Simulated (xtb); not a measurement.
The aim was a calculation of C$_{2}$H$_{8}$N, charge +1, singlet, geometry from GFN2-xTB with GFN2-xTB (xtb 6.7.1).

Here is a job for xtb.
```
$ xtb mol.xyz --gfn 2 --chrg 1 --uhf 0 --json

# file mol.xyz
12

C     1.13626145    0.51800927   -0.17136574
N     0.11223500   -0.53475827   -0.00839106
C    -1.24753940    0.01218899    0.17968525
H     2.12079925    0.07512594   -0.30685866
H     0.90342083    1.13036038   -1.04048709
H     1.15583745    1.15586555    0.71028992
H     0.35547925   -1.11851683    0.80222890
H     0.11904322   -1.14240726   -0.83770577
H    -1.97014570   -0.79293439    0.29559530
H    -1.27499751    0.64006506    1.06826740
H    -1.27499751    0.64006506    1.06826740
H    -1.52741413    0.61455989   -0.68250961
```

It wrote (shortened):

```
   ID    Z sym.   atoms
    1    6 C      1, 3
    2    7 N      2
    3    1 H      4-12

           -------------------------------------------------
          |                Calculation Setup                |
           -------------------------------------------------

########################################################################
[ERROR] Program stopped due to fatal error
-3- Some atoms in the start geometry are *very* close
-2- XTB REFUSES TO CONTINUE WITH THIS CALCULATION!
-1- Found *very* short distance of  0.000E+00 for H10-H11
########################################################################
```

Question: What went wrong, and how is it mended?

Answer: The line of atom 10 was pasted twice. The program stops before any SCF cycle: `-1- Found *very* short distance of  0.000E+00 for H10-H11`. Mend: delete the second copy.
```diff
 # file mol.xyz
-12
+11
-H    -1.27499751    0.64006506    1.06826740
```
The mended run converges to -10.84144 Eh.
